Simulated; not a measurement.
Gas-phase electronic energies from the program, PBE0-D4/def2-TZVP geometries. CCSD(T)/CBS is the MP2 limit (def2-TZVPP, def2-QZVPP) plus CCSD(T) − MP2 in def2-TZVPP, frozen cores. This one scheme is used for every species. DFT in def2-TZVPP. B3LYP here is the variant with VWN-RPA as its local correlation; programs differ in this. HSE06 is defined as in plane-wave codes. def2 core potentials past Kr. For I outer-core shells are correlated without core-valence functions, which leaves a few kJ/mol of doubt a bond. One conformer a species, not always the lowest.

Reaction (ligand exchange at the Si–N bond): `C[SiH](N)Cl` + HI → `C[SiH](Cl)I` + NH₃

| level | ΔE (kJ/mol) | difference from CCSD(T)/CBS |
| --- | --- | --- |
| revPBE-D4 | -28.7 | -0.5 |
| BLYP-D4 | -21.3 | 6.9 |
| r2SCAN-D4 | -24.4 | 3.8 |
| PBE0-D4 | -29.2 | -1.0 |
| r2SCAN0-D4 | -25.0 | 3.2 |
| HSE06-D4 | -29.7 | -1.5 |
| CAM-B3LYP-D4 | -13.7 | 14.5 |
| ωB97X-V | -21.0 | 7.2 |
| revPBE | -30.0 | -1.8 |
| r2SCAN | -24.2 | 4.0 |
| B3LYP | -17.1 | 11.1 |
| r2SCAN0 | -24.4 | 3.8 |
| HSE06 | -27.4 | 0.8 |
| LC-ωPBE | -19.0 | 9.2 |
| MP2/def2-SVP | -19.2 | 9.0 |
| CCSD/CBS(def2) | -25.9 | 2.3 |
| CCSD(T)/CBS | -28.2 | 0 |

Largest T1 diagnostic among the species: 0.009.

In def2-TZVPP, CCSD(T) changes the Hartree–Fock value by −5.2 kJ/mol (the triples alone add −2.3 kJ/mol) and MP2 changes it by −14.4 kJ/mol. The D4 term adds −4.2 kJ/mol with B3LYP and −2.2 kJ/mol with PBE0; it sums over pairs of atoms, weighted by their polarisabilities, and B3LYP, whose exchange is more repulsive, gets the larger term. Leaving LDA and LC-ωPBE aside and taking each functional with its dispersion term where it has one, the values, not all of them listed here, spread over 16.4 kJ/mol, from PBE-D4 to CAM-B3LYP-D4. LDA lies +8.9 kJ/mol from PBE without D4.

CCSD(T)/CBS has its own doubt, a few kJ/mol and more with outer-core shells, so smaller differences from it don't rank the levels.

Wall-clock times of runs on species here (2 to 10 atoms): LC-wPBE/def2-TZVPP single point, 0.75 s on 2 threads; CCSD(T)/def2-SVP single point (4 runs), 0.35 to 3.5 s each on 2 to 4 threads; CCSD(T)/def2-TZVPP single point (4 runs), 0.8 s to 1.8 min each on 2 to 4 threads, plus one NVIDIA H100 GPU for one of the runs; PBE0-D4/def2-TZVP vibrational analysis (4 runs), 3.6 to 95 s each on 2 to 4 threads, plus one NVIDIA H100 GPU for one of the runs. They ran on AMD EPYC 7R13 or Arm Neoverse V2 (where recorded). Some hosts and some GPUs were shared with other jobs. The program was a development build.
